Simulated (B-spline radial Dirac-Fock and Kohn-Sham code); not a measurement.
ΔSCF core binding energies without Breit or QED terms, calculated with a radial atomic solver.

A sound run for radium as Ra⁷⁺, configuration 1s2 2s2 2p6 3s2 3p6 3d10 4s2 4p6 4d10 4f14 5s2 5p6 5d10 6s2 6p1: The ground state converged in 10 iterations, with total energy -25017.20085 Ha, virial ratio 1.83611 and highest orbital energy -88.50 eV. ΔSCF binding energies: K (1s) 104633.0 eV, L3 (2p3/2) 15587.4 eV, M5 (3d5/2) 3204.7 eV.

A second run, with one unsound setting: The ground state converged in 10 iterations, with total energy -25016.97937 Ha, virial ratio 1.83604 and highest orbital energy -84.16 eV. ΔSCF binding energies: K (1s) 104631.0 eV, L3 (2p3/2) 15585.5 eV, M5 (3d5/2) 3202.9 eV.

```
iter   energy (Ha)        error
   1   -25007.01640419  2.92e+00
   2   -25015.88032249  3.21e-01
   3   -25016.89168628  1.04e-01
   4   -25016.96763289  3.81e-02
   5   -25016.97863778  8.55e-03
   6   -25016.97930138  2.79e-03
   7   -25016.97936815  2.22e-04
   8   -25016.97936869  2.86e-05
   9   -25016.97936869  1.22e-06
  10   -25016.97936869  5.50e-08
```

Q: Which fault fits the second run best?
A. functional not served
B. tolerance below the noise
C. box too small
D. damping too heavy

A: C. The input had rmax = 3.0: rmax squeezes the outer orbitals.
